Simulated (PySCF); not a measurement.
Checking a proposed structure

A compound C3H7NSi2 gives the data below (simulated from a calculation) and was assigned the structure `N#C/C([SiH3])=C/[SiH3]`.

¹³C{¹H} NMR (computed): δ 184.0 (CH), 118.8 (C), 112.5 (C).

¹H NMR (300 MHz, computed): δ 14.24 (br s, 1H), 9.15 (t, 1H), 4.58 (d, 2H), 4.32 (s, 3H).

PySCF calculation with structure optimised with GFN2-xTB and σ from GIAO-PBE0/pcSseg-1; gas phase, a single conformation, rapidly exchanging positions averaged, relativity neglected.

References, each an isolated molecule treated in the same way: ¹H and ¹³C against TMS.

(1) Compare with the shifts computed for the proposed structure, pairing carbons in order of shift.

(2) Which isomer fits?

## Answers

(1) Mapped SMILES: `[N:1]#[C:2]/[C:3]([SiH3:4])=[CH:5]/[SiH3:6]`; H(Xn) means a hydrogen on atom n.

```json
{"atom": "C5", "computed for proposal": "171.1", "given list": "184.0", "difference": "-12.9"}
{"atom": "C3", "computed for proposal": "133.9", "given list": "118.8", "difference": "+15.1"}
{"atom": "C2", "computed for proposal": "125.3", "given list": "112.5", "difference": "+12.8"}
```

The rms difference is 13.7 ppm and the largest +15.1 ppm at C3 (fully substituted alkene carbon). The proposal doesn't fit.

(2) `InChI=1S/C3H7NSi2/c4-3-6-2-1-5/h3-4H,6H2,5H3/b4-3-`.

- Carbon types of the structure: 2 × C, 1 × CH, leaving 6 H on heteroatoms.
- δC 184.0: C=N carbon.
- δC 118.8, 112.5: alkyne carbon.
- δH 14.24: hydrogen on an imine nitrogen; exchangeable; this is the value without hydrogen bonding to other molecules.
- δH 9.15: hydrogen on a C=N carbon.

Other isomers checked: C=C[SiH2][SiH2]C#N (rms 23.2 ppm).

This is the structure that produced the data.

Exchangeable OH/NH protons stand at their gas-phase positions; hydrogen bonding in a real sample shifts them, mostly to higher δ. Shifts are as computed. Against solution values, carbons near 30 ppm lie about +3 ppm off and those near 130 ppm about +5 ppm. Of 1211 compounds with measured shifts, 218 miss one by over three times the rms of a fit or turn the order of signals round; such compounds aren't used in these exercises. Multiplicities follow the n + 1 count of equivalent neighbours, as no J values were calculated; m marks all less simple cases, F and P coupling included.

Run times: 3 timed runs behind this (PBE0/pcSseg-1 NMR shielding; inputs of 13 atoms) needed 12 to 40 s of wall time each, on one thread of Arm Neoverse N1 or Arm Neoverse V2. The hosts were shared with other jobs.
